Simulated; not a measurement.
The actinium ion Ac+, configuration [Rn] 7s2. Calculated with a radial shooting solver on a logarithmic mesh with Libxc functionals: Dirac Kohn-Sham, PBE, spin-unpolarised, spherical densities, point nucleus.

Radial electron density D(r) = 4 pi r^2 rho(r):

| r (bohr) | D(r) (e/bohr) |
|---|---|
| 0.001245 | 26.05 |
| 0.001462 | 31.95 |
| 0.001715 | 38.93 |
| 0.002013 | 47.06 |
| 0.002362 | 56.37 |
| 0.00275 | 66.25 |
| 0.003227 | 77.58 |
| 0.003787 | 89.53 |
| 0.004444 | 101.6 |
| 0.005215 | 113.1 |
| 0.00612 | 123.0 |
| 0.007124 | 130.3 |
| 0.00836 | 134.8 |
| 0.009811 | 135.6 |
| 0.01151 | 132.8 |
| 0.01351 | 127.6 |
| 0.01586 | 122.2 |
| 0.01861 | 119.3 |
| 0.02166 | 121.4 |
| 0.02542 | 130.2 |
| 0.02983 | 144.5 |
| 0.035 | 159.8 |
| 0.04108 | 169.7 |
| 0.04821 | 169.1 |
| 0.05612 | 158.8 |
| 0.06586 | 144.4 |
| 0.07728 | 137.1 |
| 0.09069 | 143.2 |
| 0.1064 | 157.6 |
| 0.1249 | 164.4 |
| 0.1454 | 152.5 |
| 0.1706 | 125.1 |
| 0.2002 | 102.5 |
| 0.235 | 100.4 |
| 0.2757 | 112.1 |
| 0.3236 | 115.3 |
| 0.3767 | 99.18 |
| 0.4421 | 71.01 |
| 0.5188 | 48.47 |
| 0.6088 | 38.36 |
| 0.7144 | 34.45 |
| 0.8384 | 29.17 |
| 0.9839 | 21.59 |
| 1.145 | 15.15 |
| 1.344 | 10.86 |
| 1.577 | 8.323 |
| 1.851 | 6.197 |
| 2.172 | 4.138 |
| 2.549 | 2.514 |
| 2.968 | 1.578 |
| 3.482 | 1.062 |
| 4.087 | 0.7340 |
| 4.796 | 0.4453 |
| 5.628 | 0.2145 |
| 6.604 | 0.07849 |
| 7.689 | 0.02235 |
| 9.023 | 0.004103 |
| 10.59 | 0.0004890 |

D(r) has 4 maxima, at r = 0.00935, 0.0441, 0.123, 0.308 bohr, and minima at 0.0189, 0.0779, 0.220 bohr, inside which lie 2.05, 10.93, 30.19 electrons.

Run time: the run behind this needed 0.22 s on one thread of Arm Neoverse V2. The host was shared, so the time is rough.
